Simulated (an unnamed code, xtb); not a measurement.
# C5H8B2: 4 structures ranked

4 gas-phase structures of C5H8B2, from a drawn sample of its isomers (lower ones may exist). Each was relaxed with GFN2-xTB:

A. `BC1=CCC=C1B`, a singlet
B. `B1C=CBCC=C1`, a singlet
C. `B[C@H](BC#C)C=C`, a singlet
D. `CB1C=CBC=C1`, a singlet

Make a reasoned guess at their ranking by r2SCAN-D4/def2-SVP single-point energy.

Calculated order at r2SCAN-D4/def2-SVP: D (0.0), B (46.4), A (106.3), C (236.7) kJ/mol.

Energies above the lowest of each column, in kJ/mol; the last columns are at B3LYP-D3(BJ)/def2-SVP geometries and were run for some of them only (a dash: not run or not comparable):

| structure | GFN2-xTB | HF/STO-3G | r2SCAN-D4/def2-SVP | B3LYP-D3(BJ)/def2-SVP | CCSD(T)/def2-SVP + ΔMP2/def2-TZVPP |
| --- | --- | --- | --- | --- | --- |
| D | 78.5 | 0.0 | 0.0 | 0.0 | 0.0 |
| B | 64.3 | 69.8 | 46.4 | 39.3 | 50.9 |
| A | 0.0 | 103.5 | 106.3 | 103.2 | 101.7 |
| C | 174.0 | 282.1 | 236.7 | – | – |

CCSD(T)/def2-SVP + ΔMP2/def2-TZVPP puts D lowest of those it was run on; GFN2-xTB picks A. Flexible structures stand in one conformer each, not always the lowest. Frequencies (GFN2-xTB) were run for A, B, D alone. ΔMP2 is the change of the MP2 energy from the smaller to the larger basis.

Over these structures GFN2-xTB departs from r2SCAN-D4/def2-SVP by 66.4 kJ/mol on average once a common shift is removed. The r2SCAN-D4/def2-SVP energy: about 1.3 s on a shared host (unnamed code).

Hardware used for the timed runs behind this: 4 threads of Arm Neoverse V2. The machines were shared, and the unnamed code was a development build.
